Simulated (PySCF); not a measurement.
C7H7O, charge +1, triplet, at a GFN2-xTB geometry of the parent state (a state made from the parent by changing its charge; the spin is typed, not shown lowest); PySCF with BLYP/6-31G.

PySCF was given this input:
```python
from pyscf import gto, scf, dft

mol = gto.Mole()
mol.atom = '''
    C    -2.817685   -0.323967   -0.283078
    C    -1.338074   -0.154381   -0.115965
    C    -0.452404   -0.500559   -1.128259
    C     0.910877   -0.338040   -0.990529
    C     1.445387    0.188091    0.190179
    O     2.794706    0.334896    0.294889
    C     0.543070    0.519666    1.168180
    C    -0.803718    0.372181    1.064960
    H    -3.046782   -1.321602   -0.654552
    H    -3.200551    0.398726   -1.004144
    H    -3.337468   -0.175067    0.659952
    H    -0.841916   -0.909441   -2.049815
    H     1.597981   -0.608757   -1.777731
    H     3.007172    0.705653    1.159234
    H    -1.460804    0.653377    1.875014
'''
mol.basis = '6-31g'
mol.charge = 1
mol.spin = 2
mol.verbose = 5
mol.build()

mf = dft.UKS(mol)
mf.xc = 'blyp'
mf.kernel()
```

The log (banner, timings and long lists left out):

```
PySCF version 2.14.0

[INPUT] verbose = 5
[INPUT] max_memory = 4000
[INPUT] num. atoms = 15
[INPUT] num. electrons = 56
[INPUT] charge = 1
[INPUT] spin (= nelec alpha-beta = 2S) = 2
[INPUT] symmetry False subgroup None
[INPUT] Mole.unit = angstrom
[INPUT] Symbol           X                Y                Z      unit          X                Y                Z       unit  Magmom
[...]
[INPUT] ---------------- BASIS SET ----------------
[INPUT] l, kappa, [nprim/nctr], expnt,             c_1 c_2 ...
[INPUT] C
[...]
                                457.36951         0.0140373
                                103.94869         0.0688426
                                29.210155         0.2321844
                                9.286663          0.4679413
                                3.163927          0.362312
[...]
                                1.8812885         -0.1608542
                                0.5442493         1.1434564
[...]
                                1.8812885         0.316424
                                0.5442493         0.7443083
[...]
[INPUT] O
[...]
                                825.23495         0.0139501
                                188.04696         0.0684451
                                52.9645           0.2327143
                                16.89757          0.470193
                                5.7996353         0.3585209
[...]
                                3.5999336         -0.1480263
                                1.0137618         1.130767
[...]
                                3.5999336         0.3397528
                                1.0137618         0.7271586
[...]
[INPUT] H
[...]
                                2.8253937         0.23472695
                                0.6401217         0.81375733
[...]
nuclear repulsion = 332.58704405321
number of shells = 54
number of NR pGTOs = 204
number of NR cGTOs = 86
basis = 6-31g
ecp = {}

******** <class 'pyscf.dft.uks.UKS'> ********
method = UKS
initial guess = minao
damping factor = 0
level_shift factor = 0
DIIS = <class 'pyscf.scf.diis.CDIIS'>
diis_start_cycle = 1
diis_space = 8
diis_damp = 0
SCF conv_tol = 1e-09
SCF conv_tol_grad = None
SCF max_cycles = 50
direct_scf = True
direct_scf_tol = 1e-13
number electrons alpha = 29  beta = 27
XC library pyscf.dft.libxc version 7.1.2
    S. Lehtola, C. Steigemann, M. J. T. Oliveira, and M. A. L. Marques,  SoftwareX 7, 1–5 (2018)
XC functionals = blyp
    A. D. Becke,  Phys. Rev. A 38, 3098 (1988)
    C. Lee, W. Yang, and R. G. Parr,  Phys. Rev. B 37, 785 (1988)
    B. Miehlich, A. Savin, H. Stoll, and H. Preuss,  Chem. Phys. Lett. 157, 200 (1989)
radial grids:
    Treutler-Ahlrichs [JCP 102, 346 (1995); DOI:10.1063/1.469408] (M4) radial grids

becke partition: Becke, JCP 88, 2547 (1988); DOI:10.1063/1.454033
pruning grids: <function nwchem_prune>
grids dens level: 3
symmetrized grids: False
atomic radii adjust function: <function treutler_atomic_radii_adjust>
small_rho_cutoff = 0
Set gradient conv threshold to 3.16228e-05
atom C rad-grids = 75, ang-grids = [ 50  50  50  50  50  50  50  50  50  50  50  50  50  50  50  50  50  50
  50  50  50  50  86  86  86  86  86  86  86  86  86  86 266 266 266 266
 266 266 302 302 302 302 302 302 302 302 302 302 302 302 302 302 302 302
 302 302 302 302 266 266 266 266 266 266 266 266 266 266 266 266 266 266
 266 266 266]
atom O rad-grids = 75, ang-grids = [ 50  50  50  50  50  50  50  50  50  50  50  50  50  50  50  50  50  50
  50  50  50  50  50  86  86  86  86  86  86  86  86  86 266 266 266 266
 266 266 266 302 302 302 302 302 302 302 302 302 302 302 302 302 302 302
 302 302 302 302 302 266 266 266 266 266 266 266 266 266 266 266 266 266
 266 266 266]
atom H rad-grids = 50, ang-grids = [ 50  50  50  50  50  50  50  50  50  50  50  50  50  50  50  86  86  86
  86 266 266 266 266 266 302 302 302 302 302 302 302 302 302 302 302 302
 302 266 266 266 266 266 266 266 266 266 266 266 266 266]
tot_boxes 3420, boxes in each direction [17 10 13]
[...]
  4.20348693e-01  4.29736401e-01  4.33899275e-01  4.98480533e-01
  5.08199159e-01  5.25873377e-01  5.40905595e-01  5.48365124e-01
  5.65363622e-01  6.22966208e-01  6.51052664e-01  6.77588947e-01
  7.08256387e-01  7.10168691e-01  7.22378849e-01  7.52140264e-01
  7.61655377e-01  7.84942014e-01  8.11902857e-01  8.39356751e-01
  8.71828644e-01  9.37681326e-01  9.83117228e-01  1.01091303e+00
  1.05465516e+00  1.13799853e+00  1.20201631e+00  1.26847764e+00
  1.53926660e+00  1.69112573e+00]
multiplicity <S^2> = 2.0078016  2S+1 = 3.0051966
nelec by numeric integration = [28.99999994 27.00000024]
E1 = -1114.10115864089  E2 = 435.93261446912373  Ecoul = 484.7157720122263  Exc = -48.78315754310254
cycle= 15 E= -345.581500118556  delta_E= -3.08e-11  |g|= 6.8e-06  |ddm|= 1.88e-05
  alpha mo_energy =
[-1.90740818e+01 -1.02286517e+01 -1.01672786e+01 -1.01639883e+01
 -1.01390866e+01 -1.01353059e+01 -1.01307345e+01 -1.00894773e+01
 -1.21995525e+00 -1.01186622e+00 -9.17236472e-01 -8.90032104e-01
 -8.20066717e-01 -7.75955607e-01 -7.44898748e-01 -7.00397051e-01
 -6.49205269e-01 -6.10524905e-01 -5.97128235e-01 -5.90079784e-01
 -5.58873070e-01 -5.57032458e-01 -5.33338429e-01 -5.15139712e-01
 -5.09158419e-01 -4.99178511e-01 -4.36684781e-01 -4.15387976e-01
 -4.12395339e-01 -2.36054854e-01 -2.31453707e-01 -1.38502324e-01
 -9.26609120e-02 -8.82740275e-02 -5.90791063e-02 -4.40762840e-02
 -2.61389023e-02 -1.12917586e-02 -4.30461621e-03  4.01124571e-03
  1.93368716e-02  8.95644046e-02  9.73484494e-02  1.32775761e-01
  1.36280849e-01  2.43384810e-01  2.63828651e-01  2.70452675e-01
  3.22238717e-01  3.24349834e-01  3.28562754e-01  3.41600796e-01
  3.62061370e-01  3.69046069e-01  3.85086347e-01  3.98505617e-01
  4.10481698e-01  4.20380192e-01  4.27266995e-01  4.86602865e-01
  4.99708720e-01  5.20204729e-01  5.32659100e-01  5.39788291e-01
  5.60138828e-01  6.20040783e-01  6.46965617e-01  6.74903631e-01
  6.91979990e-01  7.02054610e-01  7.13575423e-01  7.47788700e-01
  7.59134293e-01  7.79168480e-01  8.04874291e-01  8.27491976e-01
  8.62477056e-01  9.30246080e-01  9.78567059e-01  1.00461981e+00
  1.05088748e+00  1.13101764e+00  1.19156682e+00  1.26369713e+00
  1.52902428e+00  1.67935126e+00]
  beta  mo_energy =
[-1.90678871e+01 -1.02252182e+01 -1.01587710e+01 -1.01527917e+01
 -1.01374629e+01 -1.01356086e+01 -1.01306110e+01 -1.00893021e+01
 -1.20757399e+00 -9.99435657e-01 -9.05084314e-01 -8.79155603e-01
 -8.15700318e-01 -7.64936114e-01 -7.38953328e-01 -6.90106467e-01
 -6.41443416e-01 -6.06139833e-01 -5.84904770e-01 -5.76412764e-01
 -5.49991424e-01 -5.47016359e-01 -5.24695710e-01 -5.09871177e-01
 -5.03917887e-01 -4.83939064e-01 -4.25470508e-01 -3.90962407e-01
 -3.30770280e-01 -2.21446802e-01 -2.09272559e-01 -1.31844325e-01
 -8.58608566e-02 -7.13496946e-02 -5.72554169e-02 -4.05399310e-02
 -1.82848266e-02 -9.19220076e-03  7.91877817e-04  8.83460532e-03
  2.78975847e-02  9.60389156e-02  1.07069583e-01  1.39803934e-01
  1.49421527e-01  2.60148062e-01  2.74438358e-01  2.77175080e-01
  3.29040509e-01  3.35710870e-01  3.40949944e-01  3.58244165e-01
  3.69857019e-01  3.76575616e-01  4.02133502e-01  4.19329972e-01
  4.20349619e-01  4.29737483e-01  4.33899950e-01  4.98480402e-01
  5.08199852e-01  5.25872967e-01  5.40905158e-01  5.48365033e-01
  5.65363187e-01  6.22966367e-01  6.51052749e-01  6.77588923e-01
  7.08256242e-01  7.10168488e-01  7.22377789e-01  7.52139177e-01
  7.61654336e-01  7.84941718e-01  8.11903902e-01  8.39357445e-01
  8.71828992e-01  9.37681290e-01  9.83117469e-01  1.01091347e+00
  1.05465483e+00  1.13799858e+00  1.20201669e+00  1.26847738e+00
  1.53926699e+00  1.69112586e+00]
multiplicity <S^2> = 2.0078016  2S+1 = 3.0051966
nelec by numeric integration = [28.99999994 27.00000024]
E1 = -1114.1011454049099  E2 = 435.9326012332928  Ecoul = 484.7157631400132  Exc = -48.783161906720395
Extra cycle  E= -345.581500118406  delta_E= 1.49e-10  |g|= 1.77e-05  |ddm|= 2.59e-05
converged SCF energy = -345.581500118406  <S^2> = 2.0078016  2S+1 = 3.0051966
```
